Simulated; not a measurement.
One geometry of C2H8AlAs⁺, that is AlMe2(AsH2) with one electron fewer, several levels of theory.

```yaml
crystal:
  periodic: [false, false, false]
  atoms:
    - {symbol: Al, position_ang: [-0.072454, -0.080594, 0.130294]}
    - {symbol: C, position_ang: [1.891542, 0.049680, 0.236450]}
    - {symbol: H, position_ang: [2.236853, -0.163498, 1.272566]}
    - {symbol: H, position_ang: [2.271312, 1.055329, -0.039529]}
    - {symbol: H, position_ang: [2.392276, -0.697936, -0.415144]}
    - {symbol: C, position_ang: [-1.189232, 1.516512, -0.157840]}
    - {symbol: H, position_ang: [-0.932173, 2.003532, -1.124242]}
    - {symbol: H, position_ang: [-0.991165, 2.274616, 0.632038]}
    - {symbol: H, position_ang: [-2.278112, 1.309476, -0.164319]}
    - {symbol: As, position_ang: [-1.147956, -2.251714, 0.565544]}
    - {symbol: H, position_ang: [-2.084470, -2.035861, -0.639789]}
    - {symbol: H, position_ang: [-0.096421, -2.979531, -0.296018]}
basis:
  gaussian: {orbitals: def2-TZVP, initial_orbitals: start.molden}
total_charge: 1
magnetization: {spin_polarized: true, initial_magnetization: 1}
hamiltonian: {xc: pbe, dispersion: d4}
scf: {omitted_lower_state_checks: [starts]}
output: {orbitals: {seedname: orbitals}}
```

The file start.molden holds the orbitals of an earlier run on this structure, at another level or in another basis.

```sh
$ dft run in.yaml --threads 4 --pin off --events-out ev --progress --plain --max-ram 3916MiB
```

It prints (some lines left out):

```
Functional definition: PBE
  name "PBE"
  cite "Perdew, Burke & Ernzerhof, Phys. Rev. Lett. 77, 3865 (1996) doi:10.1103/PhysRevLett.77.3865"
  parent pbe
  parameter kappa = 0.804
  parameter beta = 0.06672455060314922
  exchange = pbe_x(kappa = kappa, mu = beta*pi^2/3)
  correlation = pbe_c(beta = beta)
these checks for a lower state are left out or cut short: starts
1344 factors; their error is unknown
mean field evaluation 1: about -69619.7628 eV, gradient 8.1e0 eV
mean field evaluation 2: about -69619.8924 eV, gradient 1.9e-1 eV
mean field evaluation 4: about -69619.8702 eV, gradient 6.0e-3 eV
mean field -69619.87024454 eV, -2558.4830414441 hartree, gradient 4.5e-5 eV, S^2 0.753244; 0 other end points of the search recorded, 0 dependent functions left out
reference -69619.87028872 eV, -2558.4830430676 hartree; 33, 32 occupied and 162, 163 virtual orbitals, 1344 factors
Total energy: -69620.06908358 eV, -2558.4903486440 hartree
Checks for a lower state left out: starts
```

Hardware: 4 threads of Arm Neoverse V2 on a shared host. Wall time 3.4 s.

First input, but with `hamiltonian: {xc: pbe0, dispersion: d4}` (abridged; 6 s):

```
Functional definition: PBE0
mean field -69622.60593623 eV, -2558.5835762592 hartree, gradient 1.9e-5 eV, S^2 0.757366
Total energy: -69622.77755003 eV, -2558.5898829500 hartree
Checks for a lower state left out: starts
```

The first input with `hamiltonian: {xc: r2scan, dispersion: d4}` (abridged; 9 s):

```
Functional definition: r2SCAN
mean field -69633.58443756 eV, -2558.9870287417 hartree, gradient 3.6e-5 eV, S^2 0.757826
Total energy: -69633.63500674 eV, -2558.9888871246 hartree
Checks for a lower state left out: starts
```

Geometry: PBE-D4/def2-SVP, that of the neutral singlet.
